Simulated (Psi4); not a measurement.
Someone meant to run MP2/3-21G (Psi4) on CH2NO, doublet, at a GFN2-xTB geometry.

Here is a job for Psi4.
```
memory 2 GB

molecule {
0 2
O    -0.26239492    1.20792016   -0.01400583
C    -0,41467571    0.01679901    0.00061495
N     0.43485650   -0.99377497    0.01109142
H     0.09501155   -1.93993374    0.02313653
H     1.44820656   -0.86779678    0.00758046
}

set basis 3-21g
set reference uhf

energy('mp2')
print_variables()
```

What the program printed (banner, timings and long lists left out):

```
Traceback (most recent call last):
  File "psi4", line 375, in <module>
  File "<string>", line 15, in <module>
  File "site-packages/psi4/driver/molutil.py", line 285, in geometry
  File "site-packages/qcelemental/molparse/from_string.py", line 263, in from_string
  File "site-packages/qcelemental/molparse/from_string.py", line 237, in from_string
  File "site-packages/qcelemental/molparse/from_string.py", line 218, in parse_as_psi4_ish

qcelemental.exceptions.MoleculeFormatError: Unprocessable Molecule remnants under [psi4, xyz, xyz+, psi4+]:
C    -0,41467571    0.01679901    0.00061495

Printing out the relevant lines from the Psithon --> Python processed input file:
    from psi4.driver.wrapper_database import database, db, DB_RGT, DB_RXN
    from psi4.driver.wrapper_autofrag import auto_fragments
    psi4_io = core.IOManager.shared_object()
    core.set_memory_bytes(2000000000)

--> geometry("""
    0 2
    O    -0.26239492    1.20792016   -0.01400583
    C    -0,41467571    0.01679901    0.00061495
    N     0.43485650   -0.99377497    0.01109142
    H     0.09501155   -1.93993374    0.02313653

!------------------------------------------------------------------!
!                                                                  !
!  Unprocessable Molecule remnants under [psi4, xyz, xyz+, psi4+]: !
! C    -0,41467571    0.01679901    0.00061495                     !
!                                                                  !
!------------------------------------------------------------------!
```

What went wrong, and how is it mended?

A coordinate of atom 2 has a decimal comma. The program stops before any SCF cycle: `qcelemental.exceptions.MoleculeFormatError: Unprocessable Molecule remnants under [psi4, xyz, xyz+, psi4+]:`. Mend: use a decimal point.
```diff
-C    -0,41467571    0.01679901    0.00061495
+  C    -0.41467571    0.01679901    0.00061495
```
The mended run converges to -167.67157 Eh.
